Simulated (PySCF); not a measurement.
The vertical singlet excitations below were computed for one of the candidates. Level of theory: TDDFT CAM-B3LYP/def2-SVPD, vertical, gas phase, core orbitals frozen in the response (PySCF 2.14.0, density-fitted response routines). Geometries: GFN2-xTB, one conformer each.

| state | λ (nm) | f |
| --- | --- | --- |
| S1 | 254.0 | 0.0072 |
| S2 | 221.5 | 0.027 |
| S3 | 215.0 | 0.040 |
| S4 | 200.8 | 0.022 |
| S5 | 193.6 | 0.096 |
| S6 | 189.6 | 0.056 |
| S7 | 185.0 | 0.052 |
| S8 | 180.3 | 0.045 |

Triplets computed (Tamm–Dancoff): 4.51, 5.17, 5.35 eV.

Orbital energies (eV): HOMO-3 -10.91, HOMO-2 -9.84, HOMO-1 -9.33, HOMO -7.88, LUMO 0.26, LUMO+1 0.67, LUMO+2 0.73.

Problem. Which structure fits? All have the formula CH13NSi4.
A. `N[Si]([SiH3])([SiH3])C[SiH3]`
B. `C[SiH2]N([SiH3])[SiH2][SiH3]`
C. `CN[Si]([SiH3])([SiH3])[SiH3]`

Solution. C. Its S1, at 4.88 eV, is the lowest among the candidates; the nearest of the others has S1 at 5.54 eV. S1 is HOMO→LUMO (94%). Löwdin shares by element: HOMO nitrogen 44%, silicon 25% or more, carbon 8% (atoms not listed hold the other 23%); LUMO silicon 63% (atoms not listed hold the other 37%). At the same level the other candidates give, for their lowest levels:
- `C[SiH2]N([SiH3])[SiH2][SiH3]`: 215 nm (f 0.005); 193 nm (f 0.005); 179 nm (f 0.012); 179 nm (f 0.059); 174 nm (f 0.101); T1 5.38 eV; HOMO -8.44, LUMO 0.58 eV
- `N[Si]([SiH3])([SiH3])C[SiH3]`: 224 nm (f 0.016); 212 nm (f 0.064); 189 nm (f 0.070); 176 nm (f 0.025); 172 nm (f 0.047); T1 5.03 eV; HOMO -8.29, LUMO 0.47 eV

Conformer computed: `[CH3:1][NH:2][Si:3]([SiH3:4])([SiH3:5])[SiH3:6]`: C1–N2–Si3–Si4 60°.

Without π bonds the low states are Rydberg-like; a valence basis with one diffuse set may place them up to an eV too high.

Run times: 3 timed runs behind this (TDDFT CAM-B3LYP/def2-SVPD; inputs of 19 atoms) took 82 s to 1.9 min of wall time each, on one thread of Arm Neoverse N1 or Arm Neoverse V1. The hosts were shared with other jobs, which can slow a run.
